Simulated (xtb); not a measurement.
Relaxation of H7Si3 (intended: SMILES [SiH2][SiH2][SiH3]; reference geometry (rough xTB geometry)). Method: GFN2-xTB as run in xtb.

```bash
xtb start.xyz --gfn 2 --chrg 0 --uhf 1 --ohess vtight --cycles 600 --iterations 500
```

```xyz
10

Si    -0.544543     1.713996    -1.199978
Si     0.493034    -0.227646    -0.614706
Si     0.077539    -0.982227     1.528576
H     -0.181357     2.440394    -2.422408
H     -2.000893     1.833356    -1.116352
H      0.296150    -1.359830    -1.548598
H      1.936159     0.055393    -0.764331
H      1.118198    -1.880926     2.033446
H     -1.184488    -1.719574     1.622990
H     -0.009580     0.127095     2.481378
```

Output:

```
   -------------------------------------------------
          |                Calculation Setup                |
           -------------------------------------------------

          program call               : xtb start.xyz --gfn 2 --chrg 0 --uhf 1 --ohess vtight --cycles 600 --iterations 500
          coordinate file            : start.xyz


           -------------------------------------------------
          |                 G F N 2 - x T B                 |
           -------------------------------------------------

        Reference                      10.1021/acs.jctc.8b01176
      * Hamiltonian:
        H0-scaling (s, p, d)           1.850000    2.230000    2.230000
        zeta-weighting                 0.500000
      * Dispersion:
        s8                             2.700000
        a1                             0.520000
        a2                             5.000000
        s9                             5.000000
      * Repulsion:
        kExp                           1.500000    1.000000
        rExp                           1.000000
      * Coulomb:
        alpha                          2.000000
        third order                    shell-resolved
        anisotropic                    true
        a3                             3.000000
        a5                             4.000000
        cn-shift                       1.200000
        cn-exp                         4.000000
        max-rad                        5.000000


          ...................................................
          :                      SETUP                      :
          :.................................................:
          :  # basis functions                  37          :
          :  # atomic orbitals                  34          :
          :  # shells                           16          :
          :  # electrons                        19          :
          :  max. iterations                   500          :
          :  Hamiltonian                  GFN2-xTB          :
          :  restarted?                      false          :
          :  GBSA solvation                  false          :
          :  PC potential                    false          :
          :  electronic temp.          300.0000000     K    :
          :  accuracy                    1.0000000          :
          :  -> integral cutoff          0.2500000E+02      :
          :  -> integral neglect         0.1000000E-07      :
          :  -> SCF convergence          0.1000000E-05 Eh   :
          :  -> wf. convergence          0.1000000E-03 e    :
          :  Broyden damping             0.4000000          :
          :  net charge                          0          :
          :  unpaired electrons                  1          :
          ...................................................

 iter      E             dE          RMSdq      gap      omega  full diag
   1     -8.6593247 -0.865932E+01  0.534E+00    2.42       0.0  T
   2     -8.7488087 -0.894840E-01  0.363E+00    1.76       1.0  T
   3     -8.7512011 -0.239245E-02  0.209E+00    2.04       1.0  T
   4     -8.7493492  0.185195E-02  0.135E+00    1.84       1.0  T
   5     -8.7524269 -0.307769E-02  0.449E-01    1.95       1.0  T
   6     -8.7524642 -0.373741E-04  0.325E-01    1.96       1.0  T
   7     -8.7525057 -0.415090E-04  0.138E-01    1.97       1.0  T
   8     -8.7525142 -0.841199E-05  0.348E-02    1.99       1.0  T
   9     -8.7525159 -0.177524E-05  0.204E-02    1.98       1.5  T
  10     -8.7525162 -0.291461E-06  0.789E-03    1.98       4.0  T
  11     -8.7525163 -0.625142E-07  0.219E-03    1.98      14.4  T
  12     -8.7525163 -0.532257E-08  0.630E-04    1.98      50.2  T
  13     -8.7525163 -0.150592E-09  0.304E-04    1.98     104.0  T

   *** convergence criteria satisfied after 13 iterations ***

         #    Occupation            Energy/Eh            Energy/eV
      -------------------------------------------------------------
         1        2.0000           -0.7590103             -20.6537
       ...           ...                  ...                  ...
         4        2.0000           -0.4267085             -11.6113
         5        2.0000           -0.4241229             -11.5410
         6        2.0000           -0.4222743             -11.4907
         7        2.0000           -0.4179425             -11.3728
         8        2.0000           -0.3859898             -10.5033
         9        2.0000           -0.3568451              -9.7102
        10        1.0000           -0.2807421              -7.6394 (HOMO)
        11                         -0.2078550              -5.6560 (LUMO)
        12                         -0.1950666              -5.3080
        13                         -0.1868793              -5.0852
        14                         -0.1691651              -4.6032
        15                         -0.1617009              -4.4001
       ...                                ...                  ...
[...]
                             3 Si   0.840
     3  14 Si   3.666 --     8 H    0.902     9 H    0.901    10 H    0.901
                             2 Si   0.840
     4   1 H    0.991 --     1 Si   0.896
     5   1 H    0.989 --     1 Si   0.895
     6   1 H    0.982 --     2 Si   0.884
     7   1 H    0.977 --     2 Si   0.886
     8   1 H    0.983 --     3 Si   0.902
     9   1 H    0.980 --     3 Si   0.901
    10   1 H    0.980 --     3 Si   0.901
 ---------------------------------------------------------------------------

Topologies differ in total number of bonds
Writing topology from bond orders to xtbtopo.mol

molecular dipole:
                 x           y           z       tot (Debye)
 q only:       -0.091       0.447      -0.205
   full:       -0.013      -0.044      -0.119       0.323
molecular quadrupole (traceless):
                xx          xy          yy          xz          yz          zz
 q only:       -0.071       0.808       1.647       0.726       1.349      -1.575
  q+dip:        0.947       0.818       0.229       0.863       1.310      -1.176
   full:        1.235       1.471      -0.655       0.610       1.944      -0.580

           -------------------------------------------------
          |                Geometry Summary                 |
           -------------------------------------------------

      molecular mass/u    :       91.3120814
   center of mass at/Å    :        0.0146044       0.1427166      -0.0893475
  moments of inertia/u·Å² :        0.4761735E+02   0.2478653E+03   0.2824074E+03
rotational constants/cm⁻¹ :        0.3540229E+00   0.6801125E-01   0.5969260E-01

 * 9 selected distances
Molecule has no symmetry elements
It seems to be the C1 point group

     #   Z          #   Z                                           value/Å
     1  14 Si       2  14 Si                                      2.2786022
     2  14 Si       3  14 Si                                      2.3103048 (max)
     1  14 Si       4   1 H                                       1.4649649
     1  14 Si       5   1 H                                       1.4649457
     2  14 Si       6   1 H                                       1.4818125
     2  14 Si       7   1 H                                       1.4765046
     3  14 Si       8   1 H                                       1.4638511 (min)
     3  14 Si       9   1 H                                       1.4645477
     3  14 Si      10   1 H                                       1.4648583

 * 2 distinct bonds (by element types)

   Z      Z             #   av. dist./Å        max./Å        min./Å
   1 H   14 Si          7     1.4687835     1.4818125     1.4638511
  14 Si  14 Si          2     2.2944535     2.3103048     2.2786022

           -------------------------------------------------
          |               Frequency Printout                |
           -------------------------------------------------
 projected vibrational frequencies (cm⁻¹)
eigval :       -0.00    -0.00    -0.00    -0.00     0.00     0.00
eigval :       18.35    83.48   107.36   333.25   355.96   368.76
eigval :      413.25   441.59   454.35   528.60   549.43   632.37
eigval :      789.80   816.41   819.95   828.83   859.41  2053.94
eigval :     2116.57  2218.34  2221.31  2233.04  2237.43  2243.34
 reduced masses (amu)
   1: 25.09   2: 25.83   3: 20.83   4: 24.66   5: 24.47   6: 22.23   7:  2.68   8:  4.67
   9: 20.79  10:  2.75  11:  5.06  12:  4.37  13:  9.58  14:  6.77  15: 18.65  16: 19.55
  17:  6.62  18:  4.75  19:  3.35  20:  2.29  21:  1.98  22:  1.80  23:  2.17  24:  1.89
  25:  1.77  26:  1.80  27:  1.95  28:  2.03  29:  1.97  30:  1.59
 IR intensities (km·mol⁻¹)
   1:  0.00   2:  0.00   3:  0.04   4:  0.01   5:  0.01   6:  0.03   7:  0.03   8:  0.20
   9:  2.23  10: 52.18  11:  8.85  12: 17.16  13: 30.22  14: 30.38  15:  6.58  16: 24.46
  17: 19.03  18:689.74  19:631.99  20: 84.25  21:349.81  22:115.83  23:125.42  24:338.25
  25:208.02  26:241.60  27:175.54  28:410.64  29:623.56  30:224.64
 Raman intensities (Ä⁴*amu⁻¹)
   1:  0.00   2:  0.00   3:  0.00   4:  0.00   5:  0.00   6:  0.00   7:  0.00   8:  0.00
   9:  0.00  10:  0.00  11:  0.00  12:  0.00  13:  0.00  14:  0.00  15:  0.00  16:  0.00
  17:  0.00  18:  0.00  19:  0.00  20:  0.00  21:  0.00  22:  0.00  23:  0.00  24:  0.00
  25:  0.00  26:  0.00  27:  0.00  28:  0.00  29:  0.00  30:  0.00
 output can be read by thermo (or use thermo option).
 writing <g98.out> molden fake output.
 recommended (thermochemical) frequency scaling factor: 1.0
           -------------------------------------------------
          |             Thermodynamic Functions             |
           -------------------------------------------------

c1  symmetry found (for desy threshold:  0.10E+00) used in thermo

          ...................................................
          :                      SETUP                      :
          :.................................................:
          :  # frequencies                          24      :
          :  # imaginary freq.                       0      :
          :  linear?                             false      :
          :  only rotor calc.                    false      :
          :  symmetry                               c1      :
          :  rotational number                       1      :
          :  scaling factor                  1.0000000      :
          :  rotor cutoff                   50.0000000 cm⁻¹ :
          :  imag. cutoff                  -20.0000000 cm⁻¹ :
          :.................................................:

    mode    ω/cm⁻¹     T·S(HO)/kcal·mol⁻¹    T·S(FR)/kcal·mol⁻¹   T·S(vib)
   ------------------------------------------------------------------------
       1     18.35    -2.02892 (  1.78%)    -1.35207 ( 98.22%)    -1.36413
       2     83.48    -1.13516 ( 88.60%)    -0.90439 ( 11.40%)    -1.10885
       3    107.36    -0.98867 ( 95.51%)    -0.82992 (  4.49%)    -0.98154
   ------------------------------------------------------------------------

   temp. (K)  partition function   enthalpy   heat capacity  entropy
                                   cal/mol     cal/K/mol   cal/K/mol   J/K/mol
 298.15  VIB   322.                 3259.570     20.048     20.065
         ROT  0.139E+06              888.752      2.981     26.521
         INT  0.449E+08             4148.323     23.029     46.586
         TR   0.844E+27             1481.254      4.968     39.429
         TOT                        5629.5766    27.9973    86.0150   359.8869

       T/K    H(0)-H(T)+PV         H(T)/Eh          T*S/Eh         G(T)/Eh
   ------------------------------------------------------------------------
    298.15    0.897130E-02    0.630211E-01    0.408685E-01    0.221526E-01
   ------------------------------------------------------------------------

         :::::::::::::::::::::::::::::::::::::::::::::::::::::
         ::                  THERMODYNAMIC                  ::
         :::::::::::::::::::::::::::::::::::::::::::::::::::::
         :: total free energy          -8.652112199945 Eh   ::
         ::.................................................::
         :: total energy               -8.674264799137 Eh   ::
         :: zero point energy           0.054049813294 Eh   ::
         :: G(RRHO) w/o ZPVE           -0.031897214102 Eh   ::
         :: G(RRHO) contrib.            0.022152599192 Eh   ::
         :::::::::::::::::::::::::::::::::::::::::::::::::::::

optimized geometry written to: xtbopt.xyz


           -------------------------------------------------
          | TOTAL ENERGY               -8.674264799137 Eh   |
          | TOTAL ENTHALPY             -8.611243684531 Eh   |
          | TOTAL FREE ENERGY          -8.652112199945 Eh   |
          | GRADIENT NORM               0.000434305601 Eh/α |
          | HOMO-LUMO GAP               1.972011501492 eV   |
           -------------------------------------------------
```

xtb reports convergence, with a final gradient norm of 0.00043 Eh/bohr and no imaginary frequencies.
